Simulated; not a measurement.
# Molecular dynamics of C₂H₇AlCl₂

Input:

```yaml
crystal:
  periodic: [false, false, false]
  atoms:
    - { symbol: Al, position_ang: [-0.5778, 0.6099, 0.261] }
    - { symbol: C, position_ang: [1.499, -0.2422, 0.7314] }
    - { symbol: C, position_ang: [-1.1378, 0.048, -1.5473] }
    - { symbol: Cl, position_ang: [-0.7036, 2.3981, 1.1928] }
    - { symbol: H, position_ang: [0.2999, -0.7185, 1.2551] }
    - { symbol: Cl, position_ang: [-1.2279, -1.2691, 1.9374] }
    - { symbol: H, position_ang: [1.6139, -0.0733, -0.3423] }
    - { symbol: H, position_ang: [1.8877, 0.6161, 1.2779] }
    - { symbol: H, position_ang: [2.1229, -1.0984, 0.976] }
    - { symbol: H, position_ang: [-2.2209, 0.09, -1.6759] }
    - { symbol: H, position_ang: [-0.7065, 0.6333, -2.3621] }
    - { symbol: H, position_ang: [-0.8488, -0.994, -1.7039] }
magnetization:
  spin_polarized: true
basis:
  gaussian: { orbitals: STO-3G }
hamiltonian:
  xc: pbe0
  dispersion: d4
md:
  timestep: 0.5
  n_steps: 150
  ensemble: nve
  temperature: 300.0
  initial_velocities: maxwell_boltzmann
  seed: 409576
```

Launched with:

```bash
$ dft run input.yaml --threads 1 --pin off --max-ram 2048MiB --backend cpu --events-out ev --progress --plain --runs-dir out
```

It starts from a rough guess of a transition structure, not a stationary point.

Output, in part (step lines, the closing report, with atoms numbered from 0):

```
md step     0: t =     0.00 fs  T =   300.0 K  F+E_penalty+E_count = -33442.60630950 eV  E_kin = 0.387780 eV  conserved = -33442.21852950 eV  (23 SCF iters)
md step     1: t =     0.50 fs  T =   304.2 K  F+E_penalty+E_count = -33442.61143208 eV  E_kin = 0.393271 eV  conserved = -33442.21816096 eV  (26 SCF iters)
md step     2: t =     1.00 fs  T =   307.1 K  F+E_penalty+E_count = -33442.61429457 eV  E_kin = 0.396932 eV  conserved = -33442.21736207 eV  (26 SCF iters)
md step     3: t =     1.50 fs  T =   317.6 K  F+E_penalty+E_count = -33442.62703219 eV  E_kin = 0.410517 eV  conserved = -33442.21651506 eV  (26 SCF iters)
md step     4: t =     2.00 fs  T =   345.7 K  F+E_penalty+E_count = -33442.66282457 eV  E_kin = 0.446817 eV  conserved = -33442.21600738 eV  (26 SCF iters)
md step     5: t =     2.50 fs  T =   397.4 K  F+E_penalty+E_count = -33442.72989332 eV  E_kin = 0.513736 eV  conserved = -33442.21615702 eV  (25 SCF iters)
[... lines left out ...]
Total energy: -33443.37458307 eV, -1229.0213471945 hartree
Atom 0 at    -1.327259     0.347597     0.341393 Å, force     1.617077     2.236418    -1.052674 eV/Å
Atom 1 at     2.936387    -0.395722     0.827522 Å, force    -5.518378     2.139406    -1.276058 eV/Å
Atom 2 at    -1.090454     0.094979    -1.705971 Å, force    -1.076605     1.271837     3.107659 eV/Å
Atom 3 at    -0.664145     2.439845     1.235554 Å, force    -1.175673    -3.172355    -1.469881 eV/Å
Atom 4 at     3.456482    -1.063851     1.434716 Å, force     1.519588    -1.689079     1.329992 eV/Å
Atom 5 at    -1.377975    -1.085520     1.859734 Å, force    -0.174428     0.211072    -0.402214 eV/Å
Atom 6 at     1.790333    -0.351871     1.286581 Å, force     3.801399     0.058359    -1.387498 eV/Å
Atom 7 at     3.385165     0.649420     0.900165 Å, force    -0.641608    -1.626961    -0.541166 eV/Å
Atom 8 at     2.795569    -0.820341    -0.237655 Å, force     0.779891     1.121552     1.874549 eV/Å
Atom 9 at    -1.759863     0.798699    -2.231940 Å, force     0.169289    -0.343961     0.139540 eV/Å
Atom 10 at    -0.088865     0.513044    -1.758043 Å, force     0.569948    -0.202869    -0.693065 eV/Å
Atom 11 at    -1.170780    -0.903596    -2.147818 Å, force     0.129501    -0.003418     0.370816 eV/Å
Dipole moment:    -0.304116    -0.326652    -0.744348 e Å
```

The steps, from the saved trajectory:

```tsv
time (fs)	T (K)	potential energy less start (eV)	conserved less start (meV/atom)
0	300	0.000	0.00
2.5	397	-0.124	0.20
5	645	-0.452	-0.53
7.5	641	-0.441	-0.03
10	1004	-0.913	-0.19
12.5	873	-0.737	0.30
15	1496	-1.551	-0.46
17.5	1307	-1.293	0.75
20	1869	-2.034	-0.55
22.5	1544	-1.606	0.18
25	1778	-1.916	-0.53
27.5	1294	-1.278	0.53
30	1295	-1.289	-0.22
32.5	985	-0.884	0.13
35	1400	-1.427	-0.42
37.5	1591	-1.669	0.05
40	1755	-1.881	0.01
42.5	1688	-1.796	-0.15
45	1529	-1.592	-0.25
47.5	1511	-1.570	-0.44
50	1213	-1.176	0.34
52.5	1339	-1.346	-0.20
55	1279	-1.265	0.08
57.5	1665	-1.773	-0.72
60	1366	-1.374	0.33
62.5	1544	-1.612	-0.33
65	1242	-1.213	0.33
67.5	1590	-1.677	-0.80
70	1160	-1.110	0.17
72.5	1136	-1.083	-0.22
75	896	-0.768	0.16
```

The run went to its last step. The conserved energy stayed within 0.83 meV per atom of its start (net change 0.16 meV per atom), so the integration is sound. The kinetic energy rose, since the run started high on the potential surface and went downhill. It ends in pieces (CH3AlCl2 + CH4), so much of that is their flight and rotation, not heat. A run of 0.075 ps of so small a system gives no equilibrium averages. The orbitals were unrestricted but ended closed-shell. Limits of this set-up: minimal basis.

The planned step would form Al1–Cl6, C2–H5 and break Al1–C2, H5–Cl6. These pairs go: Al1–Cl6 2.60 → 2.09 Å, C2–H5 1.39 → 1.04 Å, Al1–C2 2.29 → 4.36 Å, H5–Cl6 1.76 → 4.85 Å. In the last frame they stand as after the step (other bonds may differ from the relaxed reactants and products). Also parted: Al1–H5 1.88 → 5.11 Å. It ends as CH3AlCl2 + CH4. Pairs count as bonded within 1.25 times the sum of covalent radii (0.12 Å more for H–H).

Last frame:

```xyz
12
Properties=species:S:1:pos:R:3
Al -1.327 0.348 0.341
C 2.936 -0.396 0.828
C -1.091 0.095 -1.706
Cl -0.664 2.440 1.236
H 3.457 -1.064 1.435
Cl -1.378 -1.085 1.860
H 1.790 -0.352 1.287
H 3.385 0.649 0.900
H 2.796 -0.820 -0.238
H -1.760 0.799 -2.232
H -0.089 0.513 -1.758
H -1.171 -0.904 -2.148
```

Time of the run: 11 min on 1 thread of Arm Neoverse V1 (shared host), peak memory 0.17 GiB.
